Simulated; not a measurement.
Problem. Np, configuration [Rn] 5f3 6d1 7s2 7p1 (not the ground configuration). Calculated with a radial shooting solver on a logarithmic mesh with Libxc functionals: Dirac Kohn-Sham, BLYP, spin-unpolarised, spherical densities, point nucleus; open shells fill j = l - 1/2 first. Some entries of the table are withheld. Estimate them.

orbital  occ.  eigenvalue (hartree)  <1/r> (bohr^-1)  <r^2> (bohr^2)
1s1/2       2                   (1)            125.6       0.0002533
2s1/2       2             -819.9522            31.79        0.003728
2p1/2       2             -790.7132            31.66        0.002564
2p3/2       4             -642.1331            23.08        0.003729
3s1/2       2             -207.9010            11.54         0.02413
3p1/2       2             -194.6589            11.43         0.02167
3p3/2       4             -160.3249            9.158         0.02778
3d3/2       4             -139.5351            9.062         0.02081
3d5/2       6             -132.6162            8.610         0.02244
4s1/2       2             -53.50887            4.946          0.1117
4p1/2       2             -47.53387            4.830          0.1113
4p3/2       4             -38.53190            4.049          0.1387
4d3/2       4             -29.07106            3.870          0.1377
4d5/2       6             -27.42247            3.711          0.1463
4f5/2       6             -14.98297            3.449          0.1392
4f7/2       8             -14.54928            3.389          0.1434
5s1/2       2             -12.15204            2.202          0.4766
5p1/2       2              -9.81483            2.089          0.5169
5p3/2       4              -7.64965            1.799          0.6436
5d3/2       4              -4.23527            1.579          0.8094
5d5/2       6              -3.91211            1.519          0.8631
6s1/2       2              -1.99566           0.9401           2.259
6p1/2       2              -1.30206           0.8366             (2)
6p3/2       4              -0.92895           0.7153             (3)
5f5/2       3              -0.34984            1.011             (4)
5f7/2       0              -0.31124           0.9857             (5)
7s1/2       2              -0.20206           0.3400           15.58
6d3/2       1              -0.17226           0.4721           8.770
6d5/2       0              -0.14633           0.4456           9.861
7p1/2       1              -0.08353           0.2599           26.77
7p3/2       0              -0.05420           0.2168           38.15

Solution. 
(1) 1s1/2 eigenvalue (hartree): -4371.497
(2) 6p1/2 <r^2> (bohr^2): 2.807
(3) 6p3/2 <r^2> (bohr^2): 3.681
(4) 5f5/2 <r^2> (bohr^2): 2.102
(5) 5f7/2 <r^2> (bohr^2): 2.223

Timing: the calculation behind this needed 0.19 s of wall time on one thread (processor not recorded).
